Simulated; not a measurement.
Reactions of C₃H₈S, SMILES `CC(C)S`.

Isolated molecules relaxed with PBE0-D4/def2-TZVP; ΔE leaves out vibrations. CCSD(T)/CBS adds triple-zeta CCSD(T) − MP2 to the extrapolated MP2 energy (def2 sets, frozen cores). This one scheme is used for every species. No spin–orbit coupling; open shells (•) take unrestricted orbitals. Each species was taken in one conformer, which may not be the lowest.

Task: Order these by ΔE at CCSD(T)/CBS, lowest first. (Estimate.)
A. `CC(C)S` + `[CH3]`• → `CC(C)[S]`• + CH₄
B. `CC(C)S` + `C1=NCO1` → `CC1=NCO1` + `CCS`
C. `CC(C)S` + `N[SiH3]` → `CC(S)N[SiH3]` + CH₄
D. `CC(C)S` + `OCS[SiH3]` → `COCS[SiH3]` + `CCS`
E. `CC(C)S` + `[OH]`• → `CC(C)[S]`• + H₂O

Result: E (-137.7 kJ/mol), A (-80.4 kJ/mol), B (-29.9 kJ/mol), C (+16.1 kJ/mol), D (+41.3 kJ/mol).

Largest T1 diagnostic: 0.015, for `C1=NCO1`.

Wall-clock times of runs on species here: PBE0-D4/def2-TZVP vibrational analysis (11 runs), 0.8 s to 3 min each. They ran on 2 to 4 threads of various AMD EPYC, Arm Neoverse and Intel Xeon processors (where recorded). Some shared hosts; development build.
